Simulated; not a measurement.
Reactions of CH₃FSSi, SMILES `F[SiH2]C=S`.

Gas-phase electronic energies from the program, PBE0-D4/def2-TZVP geometries. CBS: MP2 limit from def2 TZ/QZ plus the TZ coupled-cluster correction, frozen cores. This one scheme is used for every species. Functionals use def2-TZVPP. Elements past krypton have def2 core potentials. For Ge, In, Se outer-core shells are correlated without core-valence functions, which leaves a few kJ/mol of doubt a bond. Scalar relativity is left out up to krypton. One conformer a species, not always the lowest.

```
                                                          reaction  r2SCAN-D4 (kcal/mol)  HF/CBS(def2) (kcal/mol)  CCSD(T)/CBS(def2) (kcal/mol)
`F[SiH2]C=S` + `[BH2][GeH2][OH]` → `[BH2][GeH2][O][SiH2]F` + `C=S`                 -29.2                    -36.4                         -30.1
 `F[SiH2]C=S` + `O=COC(F)[SiH3]` → `F[SiH2]C(F)[SiH3]` + `O=COC=S`                  -3.2                      0.5                          -0.3
         `F[SiH2]C=S` + `C=C[SiH2]O` → `C=C[SiH2]O[SiH2]F` + `C=S`                 -30.2                    -37.2                         -31.1
        `F[SiH2]C=S` + `[NH2][InH2]` → `S=C[NH][InH2]` + `F[SiH3]`                 -13.6                    -13.7                          -9.2
                       `F[SiH2]C=S` + `C=N` → `C=N[SiH2]F` + `C=S`                 -12.1                    -15.5                         -11.7
               `F[SiH2]C=S` + `C=C(O)O` → `C=C(O)OC=S` + `F[SiH3]`                   5.7                      7.9                          10.0
               `F[SiH2]C=S` + `OC[SeH]` → `F[SiH2]OC[SeH]` + `C=S`                 -25.1                    -29.4                         -25.9
                         `F[SiH2]C=S` + `BN` → `BN[SiH2]F` + `C=S`                 -12.1                    -16.9                         -13.4
```

Largest T1 diagnostic: 0.018, for `S=C[NH][InH2]`.

Wall-clock times of runs on species here (4 to 13 atoms): PBE0-D4/def2-TZVPP single point (20 runs), 0.55 to 6.5 s each on 2 to 4 threads, plus one NVIDIA H100 GPU for one of the runs; PBE0-D4/def2-TZVP vibrational analysis (16 runs), 7.5 s to 4 min each on 2 to 4 threads, plus one NVIDIA H100 GPU for one of the runs. They ran on various Arm Neoverse and Intel Xeon processors (where recorded). Some hosts and some GPUs were shared, and the program was a development build.
